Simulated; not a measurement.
Reactions of CH5AlO2Si, SMILES `C[SiH]1[O][Al]1[OH]`.

Computed with an electronic-structure code on PBE0-D4/def2-TZVP structures; ΔE is electronic, products minus reactants. CCSD(T)/CBS is the MP2 limit (def2-TZVPP, def2-QZVPP) plus CCSD(T) − MP2 in def2-TZVPP, frozen cores. This one scheme is used for every species, atoms too. Functionals use def2-TZVPP. No spin–orbit coupling; open shells (•) take unrestricted orbitals. Spin–orbit coupling would lower the free atoms: a little for Al, C, O, Si. def2 core potentials past Kr. For In, Te outer-core shells are correlated without core-valence functions, so the limit isn't a true one: a few kJ/mol of doubt a bond, and 10 to 20 or more in all where bonds break to atoms. One conformer a species, not always the lowest.

```tsv
reaction	CCSD(T)/CBS(def2) (kcal/mol)
`C[SiH]1[O][Al]1[OH]` → `O=[C]([AlH2])O[SiH3]`	65.2
`C[SiH]1[O][Al]1[OH]` → `[CH2]` (triplet) + `[OH][Al]1[O][SiH2]1`	115.9
`C[SiH]1[O][Al]1[OH]` → `[OH][Al]1[O]C[SiH2]1`	?
`C[SiH]1[O][Al]1[OH]` + H₂Te → `C[SiH]1[O][Al]1[TeH]` + H₂O	?
`C[SiH]1[O][Al]1[OH]` + H₂ → `[OH][Al]1[O][SiH2]1` + CH₄	?
`C[SiH]1[O][Al]1[OH]` + `[OH][In]([Cl])[Cl]` → `[OH][Al]1[O][SiH2]1` + `C[O][In]([Cl])[Cl]`	26.6
`C[SiH]1[O][Al]1[OH]` → Al• + C• + 5 H• + 2 O• + Si•	895.4
`C[SiH]1[O][Al]1[OH]` + `[SiH3][SiH2]S` → `CS[SiH2][SiH3]` + `[OH][Al]1[O][SiH2]1`	14.4
`C[SiH]1[O][Al]1[OH]` + H₂ → `C[SiH]1[O][AlH]1` + H₂O	27.0
`C[SiH]1[O][Al]1[OH]` + `BN[SiH2]C` → `BN(C)[SiH2]C` + `[OH][Al]1[O][SiH2]1`	19.7
```

Task: Fill in the missing values. (Estimate.)

Result: The calculation gave: `C[SiH]1[O][Al]1[OH]` → `[OH][Al]1[O]C[SiH2]1`: +24.7 kcal/mol; `C[SiH]1[O][Al]1[OH]` + H₂Te → `C[SiH]1[O][Al]1[TeH]` + H₂O: +1.3 kcal/mol; `C[SiH]1[O][Al]1[OH]` + H₂ → `[OH][Al]1[O][SiH2]1` + CH₄: -4.4 kcal/mol.

Largest T1 diagnostic: 0.018, for Al•.

Wall times of runs on species here (2 to 15 atoms): PBE0-D4/def2-TZVPP single point (17 runs), 0.05 to 5 s each on 2 to 4 threads; MP2/def2-QZVPP single point (11 runs), 8 to 32 s each on 2 to 4 threads; PBE0-D4/def2-TZVP relaxation (17 runs), 0.15 to 37 s each on 2 to 4 threads; CCSD(T)/def2-TZVPP single point (17 runs), 0.1 s to 13 min each on 2 to 4 threads, plus one NVIDIA H100 GPU for one of the runs. They ran on various AMD EPYC, Arm Neoverse and Intel Xeon processors (where recorded). Some hosts and some GPUs were shared, so the times are rough. The program was a development build.
